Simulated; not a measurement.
Results of a calculation; reference values are marked as such.
Cf2+, 96 electrons, occupied as [Rn] 5f10 (the NIST ground configuration). Level of theory: scalar-relativistic Kohn-Sham, r2SCAN, spin-polarised, spherical densities, finite nucleus; open shells are filled with parallel spins first (spin-orbit coupling, left out, can overturn this in heavy ions); meta-GGA in the generalised Kohn-Sham scheme; Fermi nuclear charge, rms radius 5.84 fm (estimated from 0.836 A^(1/3) + 0.57 fm) (a radial shooting solver on a logarithmic mesh with Libxc functionals).

Unscreened Slater integrals over Kohn-Sham orbitals (hartree). They are taken over the spin-up orbitals.

| integral | value |
|---|---|
| F0(5f,5f) | 0.78792 |
| F2(5f,5f) | 0.38655 |
| F4(5f,5f) | 0.25096 |
| F6(5f,5f) | 0.18377 |
| F0(5f,6p) | 0.62376 |
| F2(5f,6p) | 0.27317 |
| G2(5f,6p) | 0.18003 |
| G4(5f,6p) | 0.13223 |
| F0(5f,6s) | 0.72442 |
| G3(5f,6s) | 0.22492 |
| F0(6p,6p) | 0.55235 |
| F2(6p,6p) | 0.30160 |
| F0(6p,6s) | 0.60671 |
| G1(6p,6s) | 0.37213 |
| F0(6s,6s) | 0.68965 |

Derived for the open shells (J is the average intra-shell exchange parameter used in DFT+U). 5f: F4/F2 = 0.649, F6/F2 = 0.475, J = (286 F2 + 195 F4 + 250 F6)/6435 = 0.03192 hartree.

Time and hardware: the run behind this took 0.36 s (wall time) on one thread (processor not recorded).
